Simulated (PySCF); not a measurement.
A side-by-side comparison of computed properties.

First species: C5H11NSi2.
SMILES with atom numbers: `[CH2:1]=[CH:2][SiH2:3][N:4]([SiH3:5])[C:6]1=[CH:7][CH2:8]1` (hydrogens: H9, H10 on C1; H11 on C2; H12, H13 on Si3; H14, H15, H16 on Si5; H17 on C7; H18, H19 on C8)

Second species: C6H12O.
Bonds: C1–C2 (double), C2–C3, C3–O4, C2–C5, C5–C6, C6–C7. Hydrogens: H8, H9 on C1; H10, H11 on C3; H12 on O4; H13, H14 on C5; H15, H16 on C6; H17, H18, H19 on C7.

Levels: PBE0/pcSseg-1 for dipole moment, HOMO energy, LUMO energy and HOMO–LUMO gap; GFN2-xTB for rotational constant A and rotational constant C. Geometries: GFN2-xTB. All species are isolated and taken at one optimised geometry, non-relativistic unless stated. Electronic properties by PySCF.

Dipoles, sizes and rotational constants follow the conformer. The torsions of the flexible species, by atom-mapped SMILES:
- `[CH2:1]=[CH:2][SiH2:3][N:4]([SiH3:5])[C:6]1=[CH:7][CH2:8]1`: C1–C2–Si3–N4 -4°, C2–Si3–N4–Si5 91°, Si3–N4–C6–C7 172°
- `[CH2:1]=[C:2]([CH2:3][OH:4])[CH2:5][CH2:6][CH3:7]`: C1–C2–C3–O4 -114°, C1–C2–C5–C6 9°, C2–C5–C6–C7 177°, H–O4–C3–C2 58°

Which of the two has the higher HOMO–LUMO gap, and by how much?

The second: 7.76 eV against 5.62 eV, a difference of 2.14 eV.

Which of the two has the higher rotational constant C, and by how much?

The second: 1.138 GHz against 0.907 GHz, a difference of 0.231 GHz.

Which of the two has the higher HOMO energy, and by how much?

The first: -6.04 eV against -7.46 eV, a difference of 1.42 eV.

Which has the higher rotational constant A?

The second: 4.432 GHz against 1.581 GHz, a difference of 2.851 GHz.

Which of the two has the higher LUMO energy, and by how much?

The second: 0.30 eV against -0.42 eV, a difference of 0.72 eV.

On the first: The dipole equals about 4.3 × 10⁻³⁰ C·m (1 D = 3.33564 × 10⁻³⁰ C·m). A dipole of 1.28 D is allowed in C1, and pure rotational transitions are dipole-allowed.

On the second: A dipole of 1.31 D is allowed in C1, and pure rotational transitions are dipole-allowed. In atomic units the dipole is 0.52 e·bohr (1 au = 2.5417 D).

Cost: of two timed runs behind this (PBE0/pcSseg-1 NMR shielding; inputs of 19 atoms), the shorter needed 53 s of wall time and the longer 65 s, on one thread of Arm Neoverse V1 (where recorded). Some hosts were shared with other jobs.
